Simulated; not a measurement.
Program: an electronic-structure code. Geometries: PBE0-D4/def2-TZVP. ΔE: electronic, gas phase. CCSD(T)/CBS adds triple-zeta CCSD(T) − MP2 to the extrapolated MP2 energy (def2 sets, frozen cores). This one scheme is used for every species. DFT in def2-TZVPP. B3LYP here is the variant with VWN-RPA as its local correlation; programs differ in this. def2 core potentials past Kr. For I outer-core shells are correlated without core-valence functions, which leaves a few kJ/mol of doubt a bond. One conformer a species, not always the lowest.

Reaction (substitution at a C–Si bond): `CC(=N)C[SiH3]` + HI → `CC(=N)CI` + SiH₄

Is it downhill or uphill in electronic energy at CCSD(T)/CBS, and by how much? (Best estimate.)

The program gave: Uphill: ΔE = +8.2 kcal/mol.

What do these levels give: PBE-D4, r2SCAN-D4, B3LYP-D4, ωB97M-V, B2PLYP, PBE0, SCS-MP2/def2-TZVPP, CCSD(T)/def2-TZVPP, MP2/def2-QZVPP, SCS-MP2/def2-QZVPP, MP2/CBS(def2), CCSD/CBS(def2)? (Estimate.)

The program gave: PBE-D4 9.2, r2SCAN-D4 10.1, B3LYP-D4 8.9, ωB97M-V 10.4, B2PLYP 8.7, PBE0 10.1, SCS-MP2/def2-TZVPP 7.7, CCSD(T)/def2-TZVPP 8.9, MP2/def2-QZVPP 7.8, SCS-MP2/def2-QZVPP 7.5, MP2/CBS(def2) 7.5, CCSD/CBS(def2) 8.8 kcal/mol.

Largest T1 diagnostic among the species: 0.012.

From PBE to PBE0 (25 % exact exchange), in def2-TZVPP and without D4, ΔE moves by +0.9 kcal/mol.

Wall-clock times of runs on species here (2 to 14 atoms): PBE-D4/def2-TZVPP single point (4 runs), 0.4 to 3.8 s each; CCSD(T)/def2-TZVPP single point (4 runs), 0.8 s to 5.6 min each. They ran on 2 to 4 threads of Arm Neoverse V1 (where recorded). Some hosts were shared with other jobs. The program was a development build.
